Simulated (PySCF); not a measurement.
Species: C4H5ClGe.
Bonds: Cl1–C2, C2–C3 (double), C3–C4, C4–C5 (double), C5–Ge6, C2–Ge6. Hydrogens: H7 on C3; H8 on C4; H9 on C5; H10, H11 on Ge6.

Method: PySCF 2.14.0, PBE0-D3(BJ)/def2-SVP geometry optimisation, gas phase; density fitting, grid level 1; the optimiser is geomeTRIC in internal coordinates, started from a GFN2-xTB structure with every atom displaced at random (about 0.01 Å).

Step 2: E = -73238.8668 eV
```
atom  x, y, z in Å  |  force x, y, z in eV/Å
Cl1    -5.0621   -3.7842   -2.0829    0.023   0.085   0.012
C2     -3.5614   -3.0697   -1.6313   -0.135  -0.246  -0.051
C3     -2.4554   -3.7898   -1.3563    0.046  -0.016   0.012
C4     -1.2495   -3.0258   -0.9862   -0.183   0.110  -0.040
C5     -1.3394   -1.6790   -0.9517    0.261   0.016   0.067
Ge6    -3.1475   -1.1699   -1.4318    0.030  -0.013   0.003
H7     -2.4341   -4.8829   -1.4000   -0.014   0.004  -0.004
H8     -0.3275   -3.5712   -0.7507   -0.036   0.044  -0.013
H9     -0.4890   -1.0494   -0.6863    0.000   0.050   0.004
H10    -3.9544   -0.4889   -0.3161    0.001  -0.013  -0.001
H11    -3.2891   -0.3808   -2.7428    0.007  -0.019   0.011
```

Step 3: E = -73238.8705 eV
```
atom  x, y, z in Å  |  force x, y, z in eV/Å
Cl1    -5.0697   -3.7709   -2.0842   -0.031   0.015  -0.007
C2     -3.5643   -3.0782   -1.6323   -0.078  -0.048  -0.024
C3     -2.4582   -3.7958   -1.3568    0.056   0.127   0.016
C4     -1.2601   -3.0170   -0.9885    0.070  -0.068   0.015
C5     -1.3285   -1.6702   -0.9484   -0.063  -0.004  -0.017
Ge6    -3.1420   -1.1766   -1.4306    0.044  -0.012   0.031
H7     -2.4297   -4.8885   -1.3989    0.012   0.005   0.005
H8     -0.3403   -3.5620   -0.7556    0.060  -0.034   0.015
H9     -0.4776   -1.0397   -0.6824   -0.026  -0.024  -0.010
H10    -3.9530   -0.4999   -0.3192   -0.034   0.015   0.038
H11    -3.2862   -0.3929   -2.7393   -0.010   0.028  -0.063
```

Problem. Estimate the geometry and energy of step 4. (The exact step hangs on the optimiser's Hessian estimate; all steps are aligned on step 3, rigid shifts and turns removed.)

Solution. E = -73238.8705 eV, largest force 0.158 eV/Å
```
atom  x, y, z in Å  |  force x, y, z in eV/Å
Cl1    -5.0821   -3.7589   -2.0866    0.071  -0.029   0.019
C2     -3.5689   -3.0824   -1.6337    0.046   0.133   0.018
C3     -2.4552   -3.7888   -1.3559   -0.037  -0.152  -0.019
C4     -1.2515   -3.0197   -0.9864   -0.079   0.038  -0.022
C5     -1.3283   -1.6733   -0.9483   -0.004   0.020   0.001
Ge6    -3.1430   -1.1808   -1.4309    0.003   0.009   0.009
H7     -2.4248   -4.8814   -1.3971    0.008  -0.024   0.001
H8     -0.3305   -3.5655   -0.7532   -0.003  -0.013  -0.002
H9     -0.4803   -1.0398   -0.6830   -0.004   0.004  -0.002
H10    -3.9569   -0.5044   -0.3178   -0.002   0.005   0.006
H11    -3.2879   -0.3966   -2.7432    0.002   0.008  -0.010
```

The energy changes by 0.0000 eV. The first-order estimate −F·Δx gives -0.0043 eV and the mean of the old and new forces, exact on a quadratic surface, 0.0000 eV. The step makes an angle of 52° with the force vector and moves no atom by more than 0.018 Å.

What follows is the cost of the whole optimisation. The run took 62 s of wall time on an Arm Neoverse V1 with one thread, shared host with 32 logical CPUs at a one-minute load of 31, and the process peaked at 0.50 GiB of memory.
